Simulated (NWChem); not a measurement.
|  | SMILES | formula | geometry optimised at |
|---|---|---|---|
| A | [I][Cu] | CuI | PBE0/def2-SVP |
| B | ClI | ICl | PBE0/def2-SVP |
| C | F/C=C\F | C2H2F2 | PBE0/def2-SVP |
| D | [K][I] | KI | PBE0/def2-SVP |

Q: Rank by static isotropic polarisability, lowest first, as NWChem gives it at PBE/def2-SVPD; def2 core potentials past Kr.

A: C (28.7 bohr³), B (50.6 bohr³), A (66.1 bohr³), D (73.9 bohr³)
